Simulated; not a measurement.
Consider the formal exchange of groups at a C–Si bond: `C[SiH2][AlH][OH]` + `C[Si](N)(O)Cl` → `CC[Si](N)(O)Cl` + `[OH][AlH][SiH3]`.

Computed with an electronic-structure code on PBE0-D4/def2-TZVP structures; ΔE is electronic, products minus reactants. CCSD(T)/CBS is the MP2 limit (def2-TZVPP, def2-QZVPP) plus CCSD(T) − MP2 in def2-TZVPP, frozen cores. Functionals use def2-TZVPP. B3LYP here is the variant with VWN-RPA as its local correlation; programs differ in this. One conformer a species, not always the lowest.

`C[SiH2][AlH][OH]`:

Z-matrix (Å, degrees):
```
C
Si 1 1.881
H 1 1.092 2 110.6
H 1 1.092 2 110.6 3 -119.2
H 1 1.092 2 111.0 3 120.4
Al 2 2.449 1 113.6 3 60.3
H 2 1.496 1 109.6 3 -177.5
H 2 1.495 1 109.6 3 -62.3
O 6 1.702 2 115.2 1 3.3
H 6 1.593 2 126.6 1 -176.8
H 9 0.956 6 123.1 2 179.7
```

`C[Si](N)(O)Cl`:

```xyz
11

C    -1.318    0.614    0.357
Si    0.291   -0.267    0.129
N     1.139    0.399   -1.178
O     0.156   -1.868   -0.183
Cl    1.299   -0.142    1.953
H    -1.160    1.682    0.522
H    -1.854    0.219    1.222
H    -1.944    0.488   -0.530
H     1.958   -0.061   -1.540
H     1.174    1.394   -1.320
H     0.259   -2.457    0.566
```

`CC[Si](N)(O)Cl`:

Z-matrix (Å, degrees):
```
C
C 1 1.526
H 1 1.093 2 111.2
H 1 1.092 2 111.3 3 119.8
H 1 1.092 2 111.3 3 -120.0
Si 2 1.856 1 114.5 3 59.3
H 2 1.096 1 110.4 3 -178.3
H 2 1.096 1 110.6 3 -61.1
O 6 1.638 2 114.4 1 -59.1
N 6 1.695 2 110.1 1 -178.7
Cl 6 2.090 2 106.9 1 56.9
H 9 0.958 6 116.3 2 99.0
H 10 1.006 6 121.1 2 -43.1
H 10 1.007 6 120.3 2 168.2
```

`[OH][AlH][SiH3]`:

Z-matrix (Å, degrees):
```
Si
Al 1 2.447
H 1 1.492 2 110.4
H 1 1.488 2 112.9 3 -120.8
H 1 1.492 2 110.7 3 118.0
O 2 1.698 1 116.2 3 114.7
H 2 1.590 1 124.9 3 -65.0
H 6 0.956 2 123.1 1 -179.6
```

| level | ΔE (kJ/mol) |
| --- | --- |
| LDA (SPW92) | 43.1 |
| B3LYP-D4 | 45.2 |
| BLYP | 48.4 |
| CCSD(T)/def2-TZVPP | 43.6 |

(1) What does CCSD(T)/CBS give? (Best estimate.)

Largest T1 diagnostic among the species: 0.014.

Answers

(1) Computed: +45.6 kJ/mol. The listed levels differ from it by -2.5, -0.4, 2.8, -2.0 kJ/mol.

Leaving LDA and LC-ωPBE aside and taking each functional with its dispersion term where it has one, the values, not all of them listed here, spread over 5.2 kJ/mol, from ωB97X-V to r2SCAN-D4. LDA lies −4.8 kJ/mol from PBE without D4. At CCSD(T), def2-SVP lies −16.8 kJ/mol from the extrapolated value and def2-TZVPP −2.1 kJ/mol.

CCSD(T)/CBS has its own doubt, a few kJ/mol and more with outer-core shells, so smaller differences from it don't rank the levels.

Wall-clock times of runs on species here (8 to 14 atoms): LC-wPBE/def2-TZVPP single point (4 runs), 2.3 to 8.5 s each on 2 to 4 threads; CCSD(T)/def2-SVP single point (4 runs), 1.2 to 28 s each on 2 to 4 threads; B3LYP-D4/def2-TZVPP single point (4 runs), 3.4 to 19 s each on 2 to 4 threads; wB97X-V/def2-TZVPP single point (4 runs), 8 to 22 s each on 2 to 4 threads; PBE0-D4/def2-TZVP relaxation (4 runs), 17 to 40 s each on 2 to 4 threads, plus one NVIDIA H100 GPU for one of the runs; PBE0-D4/def2-TZVP vibrational analysis (4 runs), 72 s to 2.9 min each on 2 to 4 threads, plus one NVIDIA H100 GPU for one of the runs. They ran on Arm Neoverse V1 or Intel Xeon Platinum 8488C (where recorded). Some hosts and some GPUs were shared, and the program was a development build.
